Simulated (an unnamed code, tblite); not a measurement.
Isomers of NbC₈⁺ (singlet), found by a short tight-binding search and relaxed with PBE-D4/def2-SVP in the unnamed code.

In the def2 sets Nb takes a core potential; there is no spin–orbit coupling. The xTB rows come from tblite. LC-ωPBE has ω = 0.4 bohr⁻¹.

Run but left out: HF/def2-SVP, HF/def2-TZVP, MP2/def2-SVP, MP2/def2-TZVP, CCSD/def2-SVP, CCSD(T)/def2-SVP (A: restricted singlet, unstable towards broken spin symmetry).

A further structure is left out (at the level of its geometry, an occupied level 0.26 eV above an empty one); at PBE0-D4/def2-TZVP its energy lies 1.65 eV above the lowest shown.

A: The restricted singlet is unstable towards broken spin symmetry in Hartree–Fock (as tested in another run); at PBE-D4/def2-SVP, PBE-D4/def2-TZVP, revPBE-D4/def2-TZVP, r2SCAN-D4/def2-TZVP and others this wasn't settled. B: The restricted singlet is unstable towards broken spin symmetry in Hartree–Fock (as tested in another run); at PBE-D4/def2-SVP, PBE-D4/def2-TZVP, revPBE-D4/def2-TZVP, r2SCAN-D4/def2-TZVP and others this wasn't settled. C: The restricted singlet is unstable towards broken spin symmetry in Hartree–Fock (as tested in another run); at PBE-D4/def2-SVP, PBE-D4/def2-TZVP, revPBE-D4/def2-TZVP, r2SCAN-D4/def2-TZVP and others this wasn't settled.

Other spin states weren't relaxed.

A:

```xyz
9

Nb    3.2256   -1.0340   -0.0869
C     3.0224   -0.8943   -1.9547
C    -3.3954    1.0446    1.1668
C    -0.9512    0.2731    0.7857
C     0.2596   -0.1083    0.5902
C    -2.1754    0.6595    0.9764
C     3.1479   -0.8776   -3.2707
C     1.5053   -0.5020    0.4230
C    -4.6387    1.4390    1.3703
```

B:

Cartesian coordinates in Å:
```
Nb 1.466 -2.250 -1.171
C -1.162 1.105 -0.717
C 0.869 -0.505 1.313
C -1.519 1.950 0.285
C 1.378 -1.454 0.502
C 0.173 -0.845 -1.538
C -0.719 1.326 1.117
C 0.163 0.494 1.672
C -0.649 0.178 -1.462
```

C:

Cartesian coordinates in Å:
```
Nb -1.3413 -0.0963 2.1824
C 1.4227 -1.2543 -0.4450
C 1.3593 -0.4484 -1.4593
C 0.8541 -1.4646 0.7136
C 0.0788 -1.3691 1.7662
C -1.0801 1.4482 -0.3455
C 0.6671 0.5937 -1.8383
C -0.2969 1.3345 -1.3864
C -1.6637 1.2561 0.8123
```

Task: Estimate which lies lowest at each level, and how far above it the others are (eV).

Result: 
```
              level     A     B     C
           GFN1-xTB  4.27  0.99  0.00
           GFN2-xTB  4.38  1.46  0.00
    PBE-D4/def2-SVP  2.82  0.00  0.06
   PBE-D4/def2-TZVP  2.70  0.00  0.05
revPBE-D4/def2-TZVP  2.59  0.00  0.09
r2SCAN-D4/def2-TZVP  2.62  0.00  0.02
   PBE0-D4/def2-SVP  3.00  0.00  0.03
  PBE0-D4/def2-TZVP  2.89  0.00  0.04
  LC-ωPBE/def2-TZVP  3.09  0.00  0.02
  ωB97X-V/def2-TZVP  2.78  0.02  0.00
```
Point groups (tolerance 0.1 Å): A Cs, B Cs, C C2v. B and C have the same bonds, so they are conformers or stereoisomers. Lower isomers may exist. From def2-SVP to def2-TZVP the PBE0 values move by up to 0.11 eV, so results in the small set are rough.

Time and hardware: 30 timed runs behind this (inputs of 9 atoms), on Intel Xeon at 2.6 GHz. Of these: PBE0-D4/def2-SVP single point in the unnamed code (3 runs), 1.6 to 4.9 s each on 4 threads; revPBE-D4/def2-TZVP single point in the unnamed code (3 runs), 2.7 to 3.5 s each on 4 threads; r2SCAN-D4/def2-TZVP single point in the unnamed code (3 runs), 4.5 to 7 s each on 4 threads; LC-wPBE/def2-TZVP single point in the unnamed code (3 runs), 6.5 to 11 s each on 4 threads; wB97X-V/def2-TZVP single point in the unnamed code (3 runs), 18 to 34 s each on 4 threads. Each time covers all that its run computed. The hosts were shared, and the unnamed code was a development build.
